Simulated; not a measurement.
Species: Mc0.4+. Configuration: [Rn] 5f14 6d10 7s1.6 7p3 (fractional occupations, a model configuration).

All-electron calculation, Dirac Kohn-Sham, BLYP, spin-unpolarised, spherical densities, finite nucleus; open shells are shared between the two j in proportion to 2j + 1; Fermi nuclear charge, rms radius 6.1 fm (estimated from 0.836 A^(1/3) + 0.57 fm). Program: a radial shooting solver on a logarithmic mesh with Libxc functionals.

Energy parts (hartree):
| part | energy |
|---|---|
| total | -50981.4301 |
| kinetic | 75164.1151 |
| electron-nucleus | -143360.5716 |
| Hartree | 17959.9188 |
| exchange-correlation | -744.8923 |

Orbitals (lengths in bohr, moments of r in powers of bohr; r(max) is where P^2 peaks; r(90%) holds 90 % of the orbital's charge):
[
 {"orbital": "1s1/2", "occ.": "2", "eigenvalue (hartree)": "-7567.069", "<1/r>": "199.5", "r(90%)": "0.0179", "<r^2>": "0.0001280", "r(max)": "0.004891"},
 {"orbital": "2s1/2", "occ.": "2", "eigenvalue (hartree)": "-1558.401", "<1/r>": "54.06", "r(90%)": "0.0620", "<r^2>": "0.001805", "r(max)": "0.03282"},
 {"orbital": "2p1/2", "occ.": "2", "eigenvalue (hartree)": "-1523.843", "<1/r>": "55.28", "r(90%)": "0.0519", "<r^2>": "0.001140", "r(max)": "0.02088"},
 {"orbital": "2p3/2", "occ.": "4", "eigenvalue (hartree)": "-1058.928", "<1/r>": "29.69", "r(90%)": "0.0706", "<r^2>": "0.002287", "r(max)": "0.03349"},
 {"orbital": "3s1/2", "occ.": "2", "eigenvalue (hartree)": "-420.4001", "<1/r>": "18.75", "r(90%)": "0.152", "<r^2>": "0.01203", "r(max)": "0.09505"},
 {"orbital": "3p1/2", "occ.": "2", "eigenvalue (hartree)": "-402.3699", "<1/r>": "18.94", "r(90%)": "0.144", "<r^2>": "0.01041", "r(max)": "0.08598"},
 {"orbital": "3p3/2", "occ.": "4", "eigenvalue (hartree)": "-289.4380", "<1/r>": "12.14", "r(90%)": "0.178", "<r^2>": "0.01638", "r(max)": "0.1103"},
 {"orbital": "3d3/2", "occ.": "4", "eigenvalue (hartree)": "-260.1139", "<1/r>": "12.04", "r(90%)": "0.157", "<r^2>": "0.01194", "r(max)": "0.08314"},
 {"orbital": "3d5/2", "occ.": "6", "eigenvalue (hartree)": "-241.5206", "<1/r>": "11.10", "r(90%)": "0.166", "<r^2>": "0.01344", "r(max)": "0.08898"},
 {"orbital": "4s1/2", "occ.": "2", "eigenvalue (hartree)": "-121.9043", "<1/r>": "7.932", "r(90%)": "0.314", "<r^2>": "0.05408", "r(max)": "0.2108"},
 {"orbital": "4p1/2", "occ.": "2", "eigenvalue (hartree)": "-112.8148", "<1/r>": "7.900", "r(90%)": "0.310", "<r^2>": "0.05209", "r(max)": "0.2046"},
 {"orbital": "4p3/2", "occ.": "4", "eigenvalue (hartree)": "-80.35483", "<1/r>": "5.596", "r(90%)": "0.372", "<r^2>": "0.07593", "r(max)": "0.2489"},
 {"orbital": "4d3/2", "occ.": "4", "eigenvalue (hartree)": "-66.00349", "<1/r>": "5.429", "r(90%)": "0.368", "<r^2>": "0.07169", "r(max)": "0.2348"},
 {"orbital": "4d5/2", "occ.": "6", "eigenvalue (hartree)": "-60.92595", "<1/r>": "5.090", "r(90%)": "0.384", "<r^2>": "0.07835", "r(max)": "0.2460"},
 {"orbital": "4f5/2", "occ.": "6", "eigenvalue (hartree)": "-42.13110", "<1/r>": "4.881", "r(90%)": "0.365", "<r^2>": "0.06643", "r(max)": "0.2002"},
 {"orbital": "4f7/2", "occ.": "8", "eigenvalue (hartree)": "-40.62397", "<1/r>": "4.755", "r(90%)": "0.372", "<r^2>": "0.06933", "r(max)": "0.2049"},
 {"orbital": "5s1/2", "occ.": "2", "eigenvalue (hartree)": "-32.67735", "<1/r>": "3.667", "r(90%)": "0.605", "<r^2>": "0.2071", "r(max)": "0.4187"},
 {"orbital": "5p1/2", "occ.": "2", "eigenvalue (hartree)": "-28.51612", "<1/r>": "3.578", "r(90%)": "0.617", "<r^2>": "0.2132", "r(max)": "0.4209"},
 {"orbital": "5p3/2", "occ.": "4", "eigenvalue (hartree)": "-19.03570", "<1/r>": "2.686", "r(90%)": "0.739", "<r^2>": "0.3062", "r(max)": "0.5030"},
 {"orbital": "5d3/2", "occ.": "4", "eigenvalue (hartree)": "-12.92125", "<1/r>": "2.487", "r(90%)": "0.789", "<r^2>": "0.3412", "r(max)": "0.5175"},
 {"orbital": "5d5/2", "occ.": "6", "eigenvalue (hartree)": "-11.60631", "<1/r>": "2.347", "r(90%)": "0.825", "<r^2>": "0.3730", "r(max)": "0.5399"},
 {"orbital": "6s1/2", "occ.": "2", "eigenvalue (hartree)": "-6.53304", "<1/r>": "1.653", "r(90%)": "1.21", "<r^2>": "0.8330", "r(max)": "0.8204"},
 {"orbital": "6p1/2", "occ.": "2", "eigenvalue (hartree)": "-4.96629", "<1/r>": "1.547", "r(90%)": "1.29", "<r^2>": "0.9347", "r(max)": "0.8552"},
 {"orbital": "5f5/2", "occ.": "6", "eigenvalue (hartree)": "-4.33032", "<1/r>": "1.997", "r(90%)": "0.973", "<r^2>": "0.4893", "r(max)": "0.5727"},
 {"orbital": "5f7/2", "occ.": "8", "eigenvalue (hartree)": "-4.03857", "<1/r>": "1.945", "r(90%)": "0.996", "<r^2>": "0.5126", "r(max)": "0.5846"},
 {"orbital": "6p3/2", "occ.": "4", "eigenvalue (hartree)": "-2.85346", "<1/r>": "1.165", "r(90%)": "1.61", "<r^2>": "1.443", "r(max)": "1.044"},
 {"orbital": "6d3/2", "occ.": "4", "eigenvalue (hartree)": "-1.01800", "<1/r>": "0.9212", "r(90%)": "2.08", "<r^2>": "2.283", "r(max)": "1.217"},
 {"orbital": "6d5/2", "occ.": "6", "eigenvalue (hartree)": "-0.83540", "<1/r>": "0.8548", "r(90%)": "2.24", "<r^2>": "2.625", "r(max)": "1.288"},
 {"orbital": "7s1/2", "occ.": "1.6", "eigenvalue (hartree)": "-0.78278", "<1/r>": "0.6358", "r(90%)": "2.95", "<r^2>": "4.718", "r(max)": "1.812"},
 {"orbital": "7p1/2", "occ.": "1", "eigenvalue (hartree)": "-0.42461", "<1/r>": "0.5266", "r(90%)": "3.61", "<r^2>": "6.821", "r(max)": "2.070"},
 {"orbital": "7p3/2", "occ.": "2", "eigenvalue (hartree)": "-0.21600", "<1/r>": "0.3681", "r(90%)": "5.08", "<r^2>": "13.22", "r(max)": "2.800"}
]

The highest occupied level is 7p3/2 at -5.878 eV. The electron density at the nucleus is 4.611e+07 e/bohr^3.

Cost: the calculation behind this took 0.23 s of wall time on one thread (processor not recorded).
